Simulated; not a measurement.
Geometry optimisation, DFT PBE-D3(BJ), scalar-relativistic, plane waves, PAW.

input.yaml

```yaml
accuracy: low
crystal:
  lattice:
    - [7.6, 0.0, 0.0]
    - [-3.8, 6.581793, 0.0]
    - [0.0, 0.0, 13.9]
  atoms:
    - { symbol: Zr, position: [0.0, 0.0, 0.176259] }
    - { symbol: Se, position: [0.3333333, 0.1666667, 0.2805755] }
    - { symbol: Se, position: [0.1666667, 0.3333333, 0.0719424] }
    - { symbol: Zr, position: [0.0, 0.5, 0.176259] }
    - { symbol: Se, position: [0.3333333, 0.6666667, 0.2805755] }
    - { symbol: Se, position: [0.1666667, 0.8333333, 0.0719424] }
    - { symbol: Zr, position: [0.5, 0.0, 0.176259] }
    - { symbol: Se, position: [0.8333333, 0.1666667, 0.2805755] }
    - { symbol: Se, position: [0.6666667, 0.3333333, 0.0719424] }
    - { symbol: Zr, position: [0.5, 0.5, 0.176259] }
    - { symbol: Se, position: [0.8333333, 0.6666667, 0.2805755] }
    - { symbol: Se, position: [0.6666667, 0.8333333, 0.0719424] }
    - { symbol: F, position: [0.066787, 0.9069101, 0.4115108] }
    - { symbol: H, position: [-0.0047477, 0.9642596, 0.4402878] }
basis:
  ecutwfc: 420.0
kpoints:
  mp_grid: { grid: [2, 2, 1] }
hamiltonian:
  xc: pbe
  dispersion: d3bj
  pseudopotentials: { kind: paw, paw: { folder: soft_1 } }
scf:
  occupations: { method: fermi_dirac, width: 0.05 }
  lower_state_search: "off"
relax:
  f_tol: 0.08
  max_steps: 25
  adjacent_minimum: "off"
```

Run as:

```bash
$ dft run input.yaml --threads 2 --pin off --max-ram 5120MiB --backend cpu --events-out ev --progress --plain --runs-dir out
```

Problem. Where does it end, and by what steps?

Solution. The run converged. The force dipped under the threshold on the way, but the program's further checks kept it going. Limits of this set-up: slab without dipole correction, low accuracy level. After 22 steps the energy has fallen by 1.214 eV; F13 moved furthest, 1.62 Å.

| step | energy less start (eV) | largest force component (eV/Å) | accepted |
| --- | --- | --- | --- |
| 0 | 0.0000 | 1.476 | yes |
| 1 | -0.7815 | 1.095 | yes |
| 2 | -0.9418 | 0.969 | yes |
| 3 | -1.0183 | 1.449 | yes |
| 4 | -1.0929 | 0.222 | yes |
| 5 | -1.1242 | 0.096 | yes |
| 6 | -1.1398 | 0.536 | yes |
| 7 | -1.1573 | 0.238 | yes |
| 8 | -1.1808 | 0.134 | yes |
| 9 | -1.1740 | 0.533 | no |
| 10 | -1.1914 | 0.186 | yes |
| 11 | -1.1989 | 0.083 | yes |
| 12 | -1.2045 | 0.066 | yes |
| 13 | -1.2069 | 0.165 | yes |
| 14 | -1.2100 | 0.059 | yes |
| 15 | -1.2100 | 0.060 | yes |
| 16 | -1.2111 | 0.037 | yes |
| 17 | -1.2122 | 0.029 | yes |
| 18 | -1.2129 | 0.040 | yes |
| 19 | -1.2135 | 0.027 | yes |
| 20 | -1.2140 | 0.015 | yes |
| 21 | -1.2142 | 0.012 | yes |
| 22 | -1.2143 | 0.014 | yes |

```xyz
14
Lattice="7.6000 0.0000 0.0000 -3.8000 6.5818 0.0000 0.0000 0.0000 13.9000" Properties=species:S:1:pos:R:3
Zr 0.126 -0.022 2.359
Se 2.051 0.988 3.938
Se 0.121 2.057 0.787
Zr -1.751 3.195 2.369
Se 0.134 4.313 3.958
Se -1.709 5.377 0.783
Zr 3.900 -0.193 2.375
Se 5.892 1.005 3.958
Se 3.950 2.125 0.791
Zr 2.154 3.194 2.374
Se 3.942 4.244 3.958
Se 2.051 5.381 0.806
F -3.997 6.620 6.757
H -4.501 6.940 6.028
```

Whether the end is a true minimum wasn't checked by a vibrational analysis.

The run took 3 min on 2 threads of Arm Neoverse V1, with other jobs on the host, peak memory 1.2 GiB.
